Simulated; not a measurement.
Species: neutral oganesson. Configuration: [Rn] 5f14 6d10 7s2 7p6 (a chosen configuration; the ground configuration is not known). Calculated with a radial shooting solver on a logarithmic mesh with Libxc functionals: Dirac Kohn-Sham, exchange-only LDA, spin-unpolarised, spherical densities, point nucleus.

Unscreened Slater integrals over Kohn-Sham orbitals (hartree). Large and small components are both included.

| integral | value |
|---|---|
| F0(7p3/2,7p3/2) | 0.29872 |
| F2(7p3/2,7p3/2) | 0.15976 |
| F0(7p3/2,7p1/2) | 0.34425 |
| G2(7p3/2,7p1/2) | 0.13891 |
| F0(7p3/2,7s1/2) | 0.35721 |
| G1(7p3/2,7s1/2) | 0.13141 |
| F0(7p3/2,6d5/2) | 0.37208 |
| F2(7p3/2,6d5/2) | 0.11742 |
| G1(7p3/2,6d5/2) | 0.040755 |
| G3(7p3/2,6d5/2) | 0.035008 |
| F0(7p1/2,7p1/2) | 0.43119 |
| F0(7p1/2,7s1/2) | 0.46200 |
| G1(7p1/2,7s1/2) | 0.31123 |
| F0(7p1/2,6d5/2) | 0.50242 |
| G3(7p1/2,6d5/2) | 0.11872 |
| F0(7s1/2,7s1/2) | 0.50236 |
| F0(7s1/2,6d5/2) | 0.56051 |
| G2(7s1/2,6d5/2) | 0.20038 |
| F0(6d5/2,6d5/2) | 0.66855 |
| F2(6d5/2,6d5/2) | 0.36038 |
| F4(6d5/2,6d5/2) | 0.24514 |

The run behind this took 0.3 s of wall time on one thread (processor not recorded).
